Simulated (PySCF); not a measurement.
A PySCF script (with the pyscf-properties extension) for the NMR shieldings of `ClC[C@H]1BCCCC1`, C6H12BCl, on a PBE0-D3(BJ)/def2-SVP geometry:

```python
import basis_set_exchange as bse
import numpy as np
from pyscf import gto, dft
from pyscf.prop import nmr

atoms = """
Cl    3.421096    0.126240    1.156108
C     2.368885    0.064483   -0.304491
C     0.915446    0.347654    0.000821
B     0.034193    0.656629   -1.261694
C    -1.516953    0.491814   -1.171453
C    -2.010878   -0.472765   -0.091448
C    -1.211518   -0.351454    1.201934
C     0.274466   -0.621598    0.996677
H     2.501480   -0.941385   -0.729163
H     2.780494    0.795415   -1.012881
H     0.876786    1.371354    0.450870
H     0.545836    1.147877   -2.248466
H    -1.972770    0.294206   -2.155872
H    -1.846514    1.528594   -0.932895
H    -3.084271   -0.321202    0.109513
H    -1.920139   -1.508596   -0.464715
H    -1.612233   -1.046291    1.957439
H    -1.343234    0.662952    1.622872
H     0.406170   -1.653857    0.621863
H     0.813070   -0.579706    1.956603
"""
names = dict.fromkeys(["Cl", "C", "B", "H"], "pcSseg-1")
basis = {el: gto.basis.parse(bse.get_basis(n, elements=[el], fmt="nwchem")) for el, n in names.items()}
mol = gto.M(atom=atoms, basis=basis, charge=0, verbose=0)
mf = dft.RKS(mol, xc="PBE0")
mf.grids.level = 2
mf.grids.alignment = dft.numint.BLKSIZE   # the property module wants whole blocks of grid points
mf.conv_tol = 1e-9
mf.kernel()

calc = nmr.RKS(mf)   # GIAO
C = mf.mo_coeff
Co = C[:, mf.mo_occ > 0]
resp = mf.gen_response(singlet=True, hermi=2)
def vind(x):   # induced exchange potential for any number of trial vectors
    d = np.einsum("pi,xij,qj->xpq", C, 2 * x.reshape(-1, C.shape[1], Co.shape[1]), Co, optimize=True)
    return np.einsum("xpq,pi,qj->xij", resp(d - d.transpose(0, 2, 1)), C, Co, optimize=True).ravel()
mo1, _ = nmr.rhf.solve_mo1(calc, with_cphf=vind)
sigma = calc.kernel(mo1)
for i, s in enumerate(sigma):   # ppm
    w = np.linalg.eigvalsh((s + s.T) / 2)
    print("%2d %-2s iso %8.1f  s11 %8.1f  s22 %8.1f  s33 %8.1f" % (i, mol.atom_pure_symbol(i), w.mean(), *w))
```

Question: What are the results?

Answer: 
```
 0 Cl iso    858.6  s11    665.1  s22    830.4  s33   1080.4
 1 C  iso    128.7  s11     91.5  s22    135.0  s33    159.7
 2 C  iso    135.6  s11    106.6  s22    136.9  s33    163.3
 3 B  iso     16.0  s11    -59.3  s22     -8.7  s33    116.0
 4 C  iso    155.4  s11    130.4  s22    155.5  s33    180.4
 5 C  iso    159.2  s11    150.3  s22    156.3  s33    171.1
 6 C  iso    155.6  s11    152.6  s22    154.9  s33    159.5
 7 C  iso    155.1  s11    138.9  s22    158.3  s33    168.1
 8 H  iso     27.8  s11     22.3  s22     27.9  s33     33.3
 9 H  iso     27.2  s11     20.7  s22     27.0  s33     33.7
10 H  iso     30.6  s11     25.3  s22     32.2  s33     34.1
11 H  iso     24.0  s11     19.2  s22     25.6  s33     27.0
12 H  iso     29.2  s11     24.5  s22     27.6  s33     35.5
13 H  iso     30.5  s11     26.4  s22     28.6  s33     36.5
14 H  iso     29.5  s11     24.2  s22     27.9  s33     36.4
15 H  iso     30.0  s11     26.0  s22     28.4  s33     35.6
16 H  iso     29.4  s11     24.1  s22     28.0  s33     36.0
17 H  iso     30.0  s11     25.6  s22     29.0  s33     35.3
18 H  iso     30.3  s11     25.6  s22     30.3  s33     34.9
19 H  iso     28.8  s11     22.4  s22     29.8  s33     34.3
```

These numbers come from an equivalent density-fitted implementation of the same equations, which agrees with the script to about 0.01 ppm for H and up to a few tenths of a ppm for heavy atoms, so last digits may differ.

Question: Turn these shieldings into chemical shifts. Scale: ³⁵Cl (943.27 ppm) vs HCl; TMS for ¹³C (184.41 ppm) and ¹H (31.27 ppm); ¹¹B (100.73 ppm) against BF3·OEt2 (reference shieldings calculated alike).

Answer: Averaging equivalent atoms: Cl 0: 85; C 1: 55.7; C 2: 48.8; C 7: 29.3; C 4: 29.0; C 6: 28.8; C 5: 25.2; B 3: 84.7; H 11: 7.31; H 9: 4.11; H 8: 3.43; H 19: 2.42; H 12: 2.05; H 16: 1.87; H 14: 1.77; H 17: 1.31; H 15: 1.26; H 18: 0.99; H 13: 0.79; H 10: 0.71 ppm. 

Size and cost of the density-fitted run: 203 basis functions, 64 s wall time on 1 thread of an Arm Neoverse N1, shared host; peak memory 0.91 GiB.
